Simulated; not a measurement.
Task: All-electron atom: Fm3+ in [Rn] 5f11. All-electron calculation, Dirac Kohn-Sham, PBE, spin-unpolarised, spherical densities, finite nucleus; open shells fill j = l - 1/2 first; Fermi nuclear charge, rms radius 5.89 fm (estimated from 0.836 A^(1/3) + 0.57 fm). Program: a radial shooting solver on a logarithmic mesh with Libxc functionals. Some entries of the table are withheld. Estimate them.

orbital,occ.,eigenvalue (eV),<1/r> (bohr^-1),<r> (bohr)
1s1/2,2,-142167.1,143.4,0.01201
2s1/2,2,-27455.96,37.02,0.04948
2p1/2,2,-26595.98,37.10,0.03950
2p3/2,4,-20749.86,25.12,0.05089
3s1/2,2,-7131.312,13.32,0.1294
3p1/2,2,-6728.282,13.26,0.1208
3p3/2,4,-5352.139,10.07,0.1412
3d3/2,4,-4716.639,9.977,0.1211
3d5/2,6,-4452.204,9.396,0.1270
4s1/2,2,-1922.577,5.717,0.2792
4p1/2,2,-1734.227,5.613,0.2760
4p3/2,4,-1360.661,4.524,0.3147
4d3/2,4,-1062.943,4.352,0.3084
4d5/2,6,-996.6119,4.147,0.3195
4f5/2,6,-604.3188,3.909,0.3022
4f7/2,8,-585.8958,3.832,0.3075
5s1/2,2,-463.9742,2.595,0.5675
5p1/2,2,-385.9779,2.485,0.5842
5p3/2,4,-289.2366,2.068,0.6655
5d3/2,4,-174.8881,(1),0.7271
5d5/2,6,-160.5515,(2),0.7547
6s1/2,2,-88.6241,1.087,1.242
6p1/2,2,-65.0199,0.9706,(3)
6p3/2,4,-49.3679,0.7951,(4)
5f5/2,6,-35.5462,1.266,1.049
5f7/2,5,-33.4668,1.229,1.081

Result: 
(1) 5d3/2 <1/r> (bohr^-1): 1.849
(2) 5d5/2 <1/r> (bohr^-1): 1.767
(3) 6p1/2 <r> (bohr): 1.373
(4) 6p3/2 <r> (bohr): 1.621

Timing: the calculation behind this took 0.17 s of wall time on one thread (processor not recorded).
